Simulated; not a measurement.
Results of a calculation; reference values are marked as such.
Valence configurations of the protactinium ion Pa+ (all share [Rn]). Code: a radial shooting solver on a logarithmic mesh with Libxc functionals. Model: scalar-relativistic Kohn-Sham, PBE, spin-polarised, spherical densities, finite nucleus; open shells are filled with parallel spins first (spin-orbit coupling, left out, can overturn this in heavy ions); Fermi nuclear charge, rms radius 5.6995 fm. Energies are relative to 5f2 7s2; eigenvalues in eV for spin up.

| valence | E (eV) | moment (Bohr magnetons) | e(5f) | e(6d) | e(7p) | e(7s) |
|---|---|---|---|---|---|---|
| 5f2 7s2 | 0.000 | 2 | -9.980 | - | - | -9.831 |
| 5f2 6d0.5 7s1.5 | 0.278 | 3 | -9.386 | -8.620 | - | -9.750 |
| 5f1.5 6d0.5 7s2 | 0.815 | 2 | -11.458 | -9.435 | - | -10.189 |
| 5f1 6d1 7s2 | 2.082 | 2 | -12.985 | -10.037 | - | -10.525 |
| 5f1.5 6d0.5 7s1.5 7p0.5 | 2.623 | 3 | -12.106 | -10.056 | -6.472 | -10.792 |
| 5f1.5 7s2 7p0.5 | 2.630 | 2 | -12.770 | - | -6.550 | -10.903 |
| 5f2 7s1 7p1 | 3.373 | 4 | -11.235 | - | -6.749 | -10.974 |
| 5f0.5 6d1 7s1 7p1.5 | 9.694 | 4 | -17.099 | -12.637 | -7.683 | -12.584 |
| 5f0.5 7s2 7p1.5 | 11.093 | 2 | -18.637 | - | -7.953 | -12.888 |
| 7s2 7p2 | 17.068 | 2 | - | - | -8.579 | -13.822 |

NIST lists [Rn] 5f2 7s2 as the ground configuration; this level of theory agrees among the configurations tried. The energies are those of spherical high-spin densities, not of single terms.

Cost: 10 timed runs behind this took 0.42 to 0.47 s of wall time each (median 0.46 s), on one thread (processor not recorded).
